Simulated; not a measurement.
Isolated molecules relaxed with PBE0-D4/def2-TZVP; ΔE leaves out vibrations. CBS: MP2 limit from def2 TZ/QZ plus the TZ coupled-cluster correction, frozen cores. This one scheme is used for every species. Double bonds are as drawn, so ΔE can hold a change between cis and trans. One conformer a species, not always the lowest.

Reaction (formal exchange of groups at a C–Si bond): `F/C(Cl)=C\[SiH3]` + difluoromethane → `F/C(Cl)=C\C(F)F` + SiH₄

Is it downhill or uphill in electronic energy at CCSD(T)/CBS, and by how much? (An estimate is asked.)

Computed: Uphill: ΔE = +31.4 kJ/mol.

What do these levels give: SCS-MP2/def2-TZVPP, CCSD/def2-TZVPP, MP2/def2-QZVPP, SCS-MP2/def2-QZVPP, HF/CBS(def2), CCSD/CBS(def2)? (Best estimate.)

Computed: SCS-MP2/def2-TZVPP 32.1, CCSD/def2-TZVPP 28.9, MP2/def2-QZVPP 35.6, SCS-MP2/def2-QZVPP 33.9, HF/CBS(def2) 29.5, CCSD/CBS(def2) 31.5 kJ/mol.

Largest T1 diagnostic among the species: 0.012.

Wall times of runs on species here (5 to 9 atoms): PBE0-D4/def2-TZVPP single point (4 runs), 0.45 to 3.7 s each; CCSD(T)/def2-TZVPP single point (4 runs), 1 s to 5.4 min each. They ran on 2 to 4 threads of Arm Neoverse V2 (where recorded). Some hosts were shared, and the program was a development build.
